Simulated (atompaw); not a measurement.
Cutoff test, C, PAW (atompaw)

* Element: C (Z = 6)
* Generator: atompaw 4.2.0.5
* Type: PAW
* Functional: LDA (PW92)
* Relativity: scalar-relativistic
* Frozen core: [He]
* Valence charge: 4
* Reference configuration: 2s2 2p2
* Partial waves: 2s (bound): rc 3.00 bohr; 2s channel at -0.3 Ry: rc 3.00 bohr; 2p (bound): rc 3.00 bohr; 2p channel at 0.05 Ry: rc 3.00 bohr
* Local potential: bessel scheme, radius 2.45 bohr
* Core correction: smooth core density matched at 2.20 bohr
* Augmentation charge: besselshape compensation charge, radius 2.80 bohr; PAW radius 3.00 bohr; waves and projectors: custom polynom2 7 10 vanderbiltortho

The pseudo-atom Hamiltonian at the reference potential is diagonalised in spherical Bessel functions j_l(qr) that vanish at 20 bohr, with q² up to the cutoff. All-electron valence levels (Ry): 2s -1.0025, 2p -0.3981.

Problem. How do the lowest levels (Ry) of each channel move with the cutoff, and are there ghosts?

Solution.

| cutoff (Ry) | s #1 | s #2 | p #1 | d #1 | d #2 | f #1 | Σ f·Δε (mRy) |
| --- | --- | --- | --- | --- | --- | --- | --- |
| 8 | -1.0001 | -0.0098 | -0.3938 | 0.0738 | 0.1747 | 0.1173 | 13.2 |
| 10 | -1.0005 | -0.0098 | -0.3962 | 0.0738 | 0.1747 | 0.1173 | 7.8 |
| 12 | -1.0014 | -0.0098 | -0.3963 | 0.0738 | 0.1747 | 0.1173 | 5.5 |
| 15 | -1.0020 | -0.0099 | -0.3971 | 0.0738 | 0.1747 | 0.1173 | 2.9 |
| 21 | -1.0022 | -0.0099 | -0.3977 | 0.0738 | 0.1747 | 0.1173 | 1.2 |
| 25 | -1.0024 | -0.0099 | -0.3978 | 0.0738 | 0.1747 | 0.1173 | 0.7 |
| 30 | -1.0024 | -0.0099 | -0.3980 | 0.0738 | 0.1747 | 0.1173 | 0.4 |
| 35 | -1.0024 | -0.0099 | -0.3980 | 0.0738 | 0.1747 | 0.1173 | 0.3 |
| 400 | -1.0025 | -0.0099 | -0.3981 | 0.0738 | 0.1747 | 0.1173 | 0.0 |

Result: no extra level below or beside the all-electron valence levels (s, p, d, f tested); 10 mRy is reached at 10 Ry and 1 mRy at 25 Ry.

Timing: the atompaw run behind this needed 1.5 s of wall time on one thread (processor not recorded).
